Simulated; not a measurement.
Spin states of TeCl (Cl[Te]). Each multiplicity (2, 4) was relaxed separately from this start (or a copy with other small noise):

```xyz
2

Te    -0.6779    -0.6790    -0.6481
Cl     0.6779     0.6790     0.6481
```

Charge 0. Energies are electronic, without zero-point terms. Only these multiplicities were tried. The multiplicity alone is fixed; the spatial state is the one that the search reached.

Task: Which multiplicity is lowest with PBE0/def2-TZVP with def2 ECPs (unrestricted), and by how much?

Result: Doublet < quartet. The doublet lies lowest; the quartet follows 28.5 kcal/mol above it.

```
state    ΔE (kcal/mol)  <S²>  point group     bonding  Hessian
-------  -------------  ----  -----------  ----------  -------
doublet            0.0  0.75          C∞v  same bonds  minimum
quartet           28.5  3.75          C∞v  same bonds  minimum
```

- doublet: Bond lengths (Å): Te1–Cl2 2.311.
- quartet: Bonds (Å): Te1–Cl2 2.625.

Spin–orbit coupling is left out, which matters for heavy atoms.
